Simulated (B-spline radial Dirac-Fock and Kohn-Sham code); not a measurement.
## Kohn-Sham estimates against Dirac-Fock for the levels of Lr²⁹⁺

System: lawrencium as Lr²⁹⁺, configuration 1s2 2s2 2p6 3s2 3p6 3d10 4s2 4p6 4d10 4f14 5s2 5p6 5d6.

The density-functional columns are spherical, spin-unpolarised Dirac-Kohn-Sham results without Breit or QED terms: −ε is minus the orbital energy of the initial state and ΔSCF the difference of two total energies. The reference in the last column comes from Dirac-Fock (average of configuration) total-energy differences with a finite nucleus, the Breit interaction including its frequency dependence, and self-energy and vacuum-polarisation corrections. All numbers are from a radial B-spline solver, in eV; a selection of levels is shown. For the 1s level of heavy atoms much of the gap between ΔSCF and the reference is the Breit and QED part, -1104.9 eV here; for other levels the error of the functional can be larger.

```csv
level,LDA −ε,LDA ΔSCF,Dirac-Fock
K,153972.2,154927.7,153809.5
L1,30748.9,30948.5,30945.1
L2,29860.2,30122.7,29955.7
L3,23037.3,23227.3,23211.0
M1,8637.5,8707.5,8782.0
M2,8216.6,8292.3,8329.5
M3,6596.5,6660.3,6715.6
M4,5933.3,6008.3,6025.6
M5,5629.2,5700.5,5726.2
N1,2917.3,2953.9,3008.5
N2,2718.4,2755.4,2796.4
N3,2267.1,2300.5,2343.7
N4,1953.5,1987.5,2013.1
N5,1874.2,1907.3,1933.6
N6,1462.5,1497.7,1499.4
N7,1439.7,1474.5,1477.3
O1,1252.3,1273.9,1286.0
O2,1165.1,1186.3,1189.2
O3,1027.9,1047.1,1053.1
"O4,5",880.3,898.6,896.5
```

Values without a named source are computed, but for edge energies of neutral atoms, which are taken from tables.
